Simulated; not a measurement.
Results of a calculation; reference values are marked as such.
All-electron atom: the francium ion Fr67+ in [Ar] 3d1 5d1 (not the ground configuration). Level of theory: scalar-relativistic Kohn-Sham, r2SCAN, spin-polarised, spherical densities, finite nucleus; open shells are filled with parallel spins first (spin-orbit coupling, left out, can overturn this in heavy ions); meta-GGA in the generalised Kohn-Sham scheme; Fermi nuclear charge, rms radius 5.6951 fm (a radial shooting solver on a logarithmic mesh with Libxc functionals).

Normalised radial functions P(r) = r R(r), r in bohr:

r         3s down   3d up  3d down
0.002272   0.8405  0.0008   0.0008
0.002911   0.9468  0.0016   0.0016
0.003761   1.0444  0.0031   0.0031
0.004819   1.1105  0.0059   0.0059
0.006176   1.1257  0.0114   0.0114
0.007914   1.0603  0.0217   0.0217
0.01014    0.8807  0.0410   0.0410
0.013      0.5566  0.0766   0.0766
0.01665    0.0760  0.1405   0.1405
0.02151   -0.5530  0.2561   0.2560
0.02757   -1.1880  0.4429   0.4428
0.03533   -1.6583  0.7342   0.7339
0.04527   -1.7118  1.1523   1.1518
0.05801   -1.1321  1.6870   1.6859
0.07434    0.0876  2.2607   2.2587
0.09526    1.5912  2.7097   2.7075
0.1231     2.7330  2.8146   2.8132
0.1577     2.8609  2.4273   2.4284
0.2021     2.0707  1.6588   1.6608
0.259      1.0162  0.8419   0.8434
0.3318     0.3160  0.2916   0.2926
0.4252     0.0561  0.0621   0.0624
0.5449     0.0049  0.0072   0.0071
0.7039     0.0002  0.0003   0.0003
0.902      0.0000  0.0000   0.0000
1.156      0.0000  0.0000   0.0000
1.481      0.0000  0.0000   0.0000

3s down: eigenvalue -9247.2 eV, 2 radial nodes at r = 0.0172, 0.0732 bohr, <r> = 0.152 bohr, 90 % of the charge inside 0.222 bohr. 3d up: eigenvalue -7782.4 eV, 0 radial nodes, <r> = 0.136 bohr, 90 % of the charge inside 0.207 bohr. 3d down (empty): eigenvalue -7766.3 eV, 0 radial nodes, <r> = 0.136 bohr, 90 % of the charge inside 0.207 bohr.

The run behind this took 0.14 s of wall time on one thread (processor not recorded).
